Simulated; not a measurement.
Rh+, 44 electrons, occupied as [Kr] 4d7 5s1 (not the ground configuration).

Method: Dirac Kohn-Sham, OLYP, spin-unpolarised, spherical densities, finite nucleus; open shells fill j = l - 1/2 first; Fermi nuclear charge, rms radius 4.4945 fm; computed with a radial shooting solver on a logarithmic mesh with Libxc functionals.

Energy parts (eV):
| part | energy |
|---|---|
| total | -130246.776 |
| kinetic | 135785.639 |
| electron-nucleus | -314819.412 |
| Hartree | 52609.292 |
| exchange-correlation | -3822.295 |

Orbitals (lengths in bohr, moments of r in powers of bohr; <r^-3> diverges for s and p1/2):
| orbital | occ. | eigenvalue (eV) | <r^-3> | <r^2> |
|---|---|---|---|---|
| 1s1/2 | 2 | -23034.78 | - | 0.001438 |
| 2s1/2 | 2 | -3351.975 | - | 0.02368 |
| 2p1/2 | 2 | -3104.848 | - | 0.01777 |
| 2p3/2 | 4 | -2960.272 | 3020 | 0.01911 |
| 3s1/2 | 2 | -609.1628 | - | 0.1744 |
| 3p1/2 | 2 | -512.4212 | - | 0.1705 |
| 3p3/2 | 4 | -487.4982 | 528.7 | 0.1799 |
| 3d3/2 | 4 | -316.3969 | 79.94 | 0.1617 |
| 3d5/2 | 6 | -311.4681 | 75.65 | 0.1646 |
| 4s1/2 | 2 | -94.1502 | - | 1.083 |
| 4p1/2 | 2 | -64.6848 | - | 1.273 |
| 4p3/2 | 4 | -60.7522 | 83.45 | 1.347 |
| 4d3/2 | 4 | -16.8823 | 7.328 | 2.561 |
| 4d5/2 | 3 | -16.4439 | 6.857 | 2.627 |
| 5s1/2 | 1 | -11.7084 | - | 9.620 |

The highest occupied level is 5s1/2 at -11.708 eV. The density falls to 0.001 e/bohr^3 at r = 4.06 bohr.

The calculation behind this took 0.09 s (wall time) on one thread (processor not recorded).
